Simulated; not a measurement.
Species: the thallium ion Tl2+. Configuration: [Xe] 4f14 5d9.5 6s1 6p0.5 (fractional occupations, a model configuration).

Calculated with a radial shooting solver on a logarithmic mesh with Libxc functionals: Dirac Kohn-Sham, PBE, spin-unpolarised, spherical densities, point nucleus; open shells fill j = l - 1/2 first.

Energy parts (Ry):
| part | energy |
|---|---|
| total | -40575.2387 |
| kinetic | 47038.6845 |
| electron-nucleus | -102435.2952 |
| Hartree | 15583.9779 |
| exchange-correlation | -762.6060 |

Orbitals (lengths in bohr, moments of r in powers of bohr; r(90%) holds 90 % of the orbital's charge):
orbital  occ.  eigenvalue (Ry)  r(90%)  small-component weight
1s1/2       2        -6284.955  0.0299                9.53e-02
2s1/2       2        -1119.293   0.107                2.19e-02
2p1/2       2        -1074.281  0.0934                2.20e-02
2p3/2       4        -922.4318   0.105                1.94e-02
3s1/2       2        -268.2862   0.261                7.36e-03
3p1/2       2        -248.0333   0.252                7.30e-03
3p3/2       4        -214.2735   0.275                6.55e-03
3d3/2       4        -180.9437   0.248                6.44e-03
3d5/2       6        -173.7361   0.254                6.24e-03
4s1/2       2        -61.05453   0.562                2.52e-03
4p1/2       2        -52.33547   0.571                2.42e-03
4p3/2       4        -44.12778   0.620                2.13e-03
4d3/2       4        -29.92355   0.646                1.93e-03
4d5/2       6        -28.39261   0.662                1.86e-03
4f5/2       6        -10.05866   0.740                1.49e-03
4f7/2       8         -9.72058   0.750                1.46e-03
5s1/2       2        -11.10802    1.25                6.63e-04
5p1/2       2         -8.18131    1.36                5.76e-04
5p3/2       4         -6.68872    1.49                4.86e-04
5d3/2       4         -2.68911    2.00                3.01e-04
5d5/2     5.5         -2.51929    2.07                2.81e-04
6s1/2       1         -1.94486    3.24                1.08e-04
6p1/2     0.5         -1.34641    3.90                7.42e-05
6p3/2       0         -1.19466    4.27                6.16e-05
7s1/2       0         -0.66819    7.12                2.73e-05

The highest occupied level is 6p1/2 at -18.319 eV. Summed over all electrons, <r^2> = 46.29 bohr^2, which gives a Langevin (diamagnetic) susceptibility term of -36.7 x 10^-6 cm^3/mol.

Cost: the run behind this needed 0.23 s of wall time on one thread (processor not recorded).
